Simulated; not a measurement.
Pulling on the Bi1–H2 bond in BiH3 (SMILES [BiH3]) (multiplicity 1 held, fragments rigid). Energies count from the point at 1.797 Å.
Geometry at that point (charge 0, multiplicity 1):
```
atom    x (Å)    y (Å)    z (Å)
----  -------  -------  -------
Bi     0.0006  -0.0011   0.0359
H     -1.4703  -0.2134  -0.9736
H      0.9197  -1.1034  -1.0448
H      0.4970   1.4112  -0.9575
```

R- and RO- levels are restricted; in cc, def2 and unpolarised 6-31G sets they are followed outwards from rest. U- levels take the lowest unrestricted solution at each point, which mixes spins at long bonds. Active spaces are followed from a long bond inwards. Levels need not reach the same state.

Correlated levels freeze the cores. Filled d and f shells under p-block atoms count as core.

The values were computed with an electronic-structure code (Gaussian basis) for Hartree–Fock, density functionals and correlated methods. Each number belongs to the level named beside it. In def2 rows elements past Kr take small-core potentials, without spin–orbit coupling.

| level | energy at R = 5.749 Å (kcal/mol) |
|---|---|
| R-HF/def2-TZVPP | 141.79 |
| U-HF/def2-TZVPP | 40.90 |
| R-PBE/def2-TZVPP | 91.58 |
| U-r2SCAN/def2-TZVPP | 62.63 |
| R-B3LYP/def2-TZVPP | 100.90 |
| R-CCSD/def2-TZVPP | 70.31 |
| CASSCF(2,2)/def2-TZVPP | [?] |
| FIC-NEVPT4(SD) on CASSCF(2,2)/def2-TZVPP | 62.00 |
| FIC-MRCISD+Q on CASSCF(2,2)/def2-TZVPP | 62.54 |

At this distance R-CCSD ends too high (70.31 kcal/mol, against 62.00 and 62.54 from the two correlated multireference levels): this is a failure of coupled cluster on a closed-shell reference for a broken bond, not the bond's true energy.

**Question.** Some entries are withheld; supply them.

**Answer.** 
- CASSCF(2,2)/def2-TZVPP, energy at R = 5.749 Å (kcal/mol): 54.51

Doubts at one or more of the structures used: a restricted determinant that unrestricted orbitals would lower (R-HF/def2-TZVPP, R-PBE/def2-TZVPP, R-B3LYP/def2-TZVPP, R-CCSD/def2-TZVPP); a spin-contaminated determinant (U-HF/def2-TZVPP, U-r2SCAN/def2-TZVPP); other coupled-cluster roots lie near (R-CCSD/def2-TZVPP); T1 above 0.05 (R-CCSD/def2-TZVPP).

The program is an electronic-structure code.
